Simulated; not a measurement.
Trial structure: [trigermane]+ (intended: bonds 2 Ge–Ge, 8 Ge–H), torsions set: Ge1-Ge2-Ge3-H9 = 0 deg, H4-Ge1-Ge2-Ge3 = -60 deg.

```xyz
11

Ge     1.1509     1.4699     0.8335
Ge    -0.5931    -0.1466     0.7053
Ge    -0.7143    -1.3661    -1.3410
H      2.5288     0.8936     0.6794
H      1.0355     2.5132    -0.2399
H      1.1828     2.2393     2.1200
H     -1.9199     0.5068     0.9843
H     -0.4541    -1.1269     1.8492
H      0.3503    -0.9502    -2.3131
H     -2.0028    -1.1808    -2.0878
H     -0.5638    -2.8523    -1.1899
```
Charge +1, spin multiplicity 2.

Question: Where does a relaxation with PBE0/def2-TZVP, unrestricted as run take it?

Answer: After 30 energy evaluations the energy has fallen by 30.8 kcal/mol and the intended bonds are there. The end point (C2): minimum. The set torsions now read 47, -76°.

Final geometry:
Bonds (Å): Ge1–Ge2 2.555, Ge1–H4 1.525, Ge1–H5 1.525, Ge1–H6 1.535, Ge2–Ge3 2.556, Ge2–H7 1.529, Ge2–H8 1.529, Ge3–H9 1.525, Ge3–H10 1.524, Ge3–H11 1.535; angles (°): Ge2–Ge1–H4 104.2, Ge2–Ge1–H5 107.4, Ge2–Ge1–H6 95.5, H4–Ge1–H5 115.7, H4–Ge1–H6 115.9, H5–Ge1–H6 115.0, Ge1–Ge2–Ge3 87.1, Ge1–Ge2–H7 114.2, Ge1–Ge2–H8 112.5, Ge3–Ge2–H7 112.5, Ge3–Ge2–H8 114.2, H7–Ge2–H8 113.7, Ge2–Ge3–H9 107.3, Ge2–Ge3–H10 104.2, Ge2–Ge3–H11 95.4, H9–Ge3–H10 115.7, H9–Ge3–H11 115.0, H10–Ge3–H11 115.9.

At the end point <S²> = 0.76. Bonds are judged by distance (1.2 times the sum of covalent radii, 1.32 for bridging hydrogen, 1.5 where pieces are held stiffly; atoms across a flat four-ring of two O, N, S or halogen bridges, and doubly bridged s-block atoms, are not joined).
